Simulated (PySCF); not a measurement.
Isomers of C9H13P, mass 152.075 u with the commonest isotopes. Method: PBE0/pcSseg-1 in PySCF (dipole) on a GFN2-xTB geometry, gas phase. One conformer each, none proved a minimum here; rigid rotors.

Question: Order these by rotational constant B, largest first.
A. `[CH3:1][c:2]1[cH:3][cH:4][cH:5][p:6][c:7]1[CH:8]([CH3:9])[CH3:10]` with P6–C7–C8–C9 77°
B. `[CH2:1]=[CH:2][c:3]1[c:4]([CH3:5])[pH:6][c:7]([CH3:8])[c:9]1[CH3:10]` with C1–C2–C3–C4 -137°
C. `[CH3:1][P:2]([CH3:3])[CH2:4][c:5]1[cH:6][cH:7][cH:8][cH:9][cH:10]1` with C1–P2–C4–C5 69°, P2–C4–C5–C6 67°

Answer: B (1118 MHz), A (1043 MHz), C (626.7 MHz).

Question: Order these by out-of-plane moment Σ m c² = (Ia + Ib − Ic)/2, largest first.
A. `[CH3:1][P:2]([CH3:3])[CH2:4][c:5]1[cH:6][cH:7][cH:8][cH:9][cH:10]1` with C1–P2–C4–C5 69°, P2–C4–C5–C6 67°
B. `[CH2:1]=[CH:2][c:3]1[c:4]([CH3:5])[pH:6][c:7]([CH3:8])[c:9]1[CH3:10]` with C1–C2–C3–C4 -137°
C. `[CH3:1][c:2]1[cH:3][cH:4][cH:5][p:6][c:7]1[CH:8]([CH3:9])[CH3:10]` with P6–C7–C8–C9 77°

Answer: A (68.58 u·Å²), C (51.18 u·Å²), B (12.78 u·Å²).

Question: Order these by radius of gyration √(Σ m r²/M), smallest first.
A. `[CH3:1][P:2]([CH3:3])[CH2:4][c:5]1[cH:6][cH:7][cH:8][cH:9][cH:10]1` with C1–P2–C4–C5 69°, P2–C4–C5–C6 67°
B. `[CH2:1]=[CH:2][c:3]1[c:4]([CH3:5])[pH:6][c:7]([CH3:8])[c:9]1[CH3:10]` with C1–C2–C3–C4 -137°
C. `[CH3:1][c:2]1[cH:3][cH:4][cH:5][p:6][c:7]1[CH:8]([CH3:9])[CH3:10]` with P6–C7–C8–C9 77°

Answer: C (2.212 Å), B (2.286 Å), A (2.464 Å).

| SMILES | point group | Ia (u·Å²) | Ib (u·Å²) | Ic (u·Å²) | κ | μa (D) | μb (D) | μc (D) |
| --- | --- | --- | --- | --- | --- | --- | --- | --- |
| C=Cc1c(C)[pH]c(C)c1C | C1 | 355.10 | 452.17 | 781.72 | 0.21 | 0.50 | 0.58 | 0.57 |
| Cc1cccpc1C(C)C | C1 | 310.54 | 484.64 | 692.83 | -0.30 | 0.10 | 1.85 | 0.04 |
| CP(C)Cc1ccccc1 | C1 | 185.48 | 806.44 | 854.75 | -0.97 | 0.47 | 0.92 | 0.56 |

Cost: 3 timed runs behind this (PBE0/pcSseg-1 NMR shielding; inputs of 23 atoms) took 49 to 62 s of wall time each, on one thread of Arm Neoverse V2 (where recorded). Some hosts were shared with other jobs, which can slow a run.
